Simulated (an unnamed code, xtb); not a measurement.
One start, two levels: [germylsilane]+ (intended: bonds 3 Ge–H, 1 Ge–Si, 3 H–Si), torsions set: H3-Si1-Ge2-H6 = 90 deg.

```xyz
8

Si    -0.0465    -0.8552     0.8654
Ge     0.0381     0.7819    -0.7885
H      1.1020    -0.7245     1.7628
H     -1.2740    -0.7278     1.6498
H     -0.0161    -2.1836     0.2519
H      0.7777     0.3944    -2.0396
H     -1.2891     1.2493    -1.3116
H      0.7081     2.0655    -0.3901
```
Charge +1, spin multiplicity 2.

With GFN2-xTB (xtb) the first stationary point (minimum) lies 12.1 kcal/mol below the start; the intended bonds are there; point group C3, but only because the optimisation stopped on the very soft torsion, just short of the staggered form.

Question: What does r2SCAN/def2-TZVP, unrestricted as run in the unnamed code give from the same start?

Answer: The same connectivity: the first stationary point (minimum) lies 33.0 kcal/mol below the start; the intended bonds are there; point group C3v.
Bond lengths (Å): Si1–Ge2 2.736, Si1–H3 1.474, Si1–H4 1.474, Si1–H5 1.474, Ge2–H6 1.521, Ge2–H7 1.521, Ge2–H8 1.521; angles (°): Ge2–Si1–H3 97.8, Ge2–Si1–H4 97.8, Ge2–Si1–H5 97.8, H3–Si1–H4 118.2, H3–Si1–H5 118.2, H4–Si1–H5 118.2, Si1–Ge2–H6 97.1, Si1–Ge2–H7 97.1, Si1–Ge2–H8 97.1, H6–Ge2–H7 118.5, H6–Ge2–H8 118.5, H7–Ge2–H8 118.5. GFN2-xTB: This xTB method has no spin polarisation; the multiplicity only sets the occupations.
r2SCAN: <S²> = 0.76. Bonds are judged by distance (1.2 times the sum of covalent radii, 1.32 for bridging hydrogen, 1.5 where pieces are held stiffly; atoms across a flat four-ring of two O, N, S or halogen bridges, and doubly bridged s-block atoms, are not joined).
